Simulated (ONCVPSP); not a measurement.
## Pseudopotentials across the periodic table

Generated with ld1.x 7.5 (TM, RRKJ, ultrasoft, PAW), atompaw 4.2 or ONCVPSP 4.0.1. The cutoff is in Ry: for ld1.x and atompaw files where the sum of valence levels is converged to 10 mRy in a Bessel basis, for ONCV files where the hardest occupied wave has 1 mHa per electron of residual kinetic energy. The error is the largest all-electron minus pseudo excitation energy over each file’s own four to seven test configurations (ionisations up to +4, promotions, holes and added fractions of an electron), all of which were solved. The labels leave out finer settings (local radius, basis sizes, second energies), which also bear on the numbers. Spin-polarised tests are not counted. The rows are a selection from randomly drawn settings: files with unsolved tests, undetermined cutoffs or missed reference levels are left out.

A true bound ghost makes a file unfit for plane-wave use even where its test errors are small: the radial tests pick states by their node count and pass the ghost by.

```csv
element,potential,cutoff (Ry),largest error (meV),bound ghosts
Gd,"ONCV, PBEsol, scalar-relativistic, rc 2.45/2.50/3.30/1.05 (spdf), local smoothed, core correction yes, reference 4f7 5s2 5p6 5d1 6s1, qcut 4.4/4.7/5.5/14.2, projectors 2/2/3/2",371,-20,s
Gd,"ONCV, PW91, scalar-relativistic, rc 2.35/1.90/1.25/1.25 (spdf), local smoothed, core correction yes, reference 4d10 4f6 5s2 5p6 5d2 6s2, qcut 5.7/7.1/10.9/11.3, projectors 2/2/2/2",226,+286,none
Tl,"ONCV, LDA (Perdew-Zunger), scalar-relativistic, rc 2.05/2.10 (sp), local s, core correction yes, reference 6s2 6p1, qcut 2.5/3.5, projectors 0/2",58,-46,none
```

Question: Fill in the row for O: ONCV, PW91, scalar-relativistic, rc 0.70/1.45/1.25 (spd), local smoothed, core correction yes, reference 2s2 2p4, qcut 8/10/8.2, projectors 3/2/2.

Answer: cutoff 126 Ry, largest error +623 meV, bound ghosts: s.

Question: Fill in the row for Tc: ONCV, PBE, scalar-relativistic, rc 1.40/1.60/1.75 (spd), local smoothed, core correction yes, reference 4s2 4p6 4d5 5s1.5 5p0.5, qcut 8.8/10.8/10.8, projectors 2/2/2.

Answer: cutoff 65 Ry, largest error -5.2 meV, bound ghosts: none.

Question: Fill in the row for Pa: ONCV, PBEsol, fully relativistic, rc 2.55/2.85/3.65/1.85 (spdf), local smoothed, core correction no, reference 5f1 6s2 6p6 6d2 7s2, qcut 4.8/5.8/4.1/10.5, projectors 2/3/2/2.

Answer: cutoff 76 Ry, largest error +61 meV, bound ghosts: s.

Cost: 6 timed runs behind this took 3 to 10 s of wall time each (median 5.8 s), on one thread (processor not recorded).
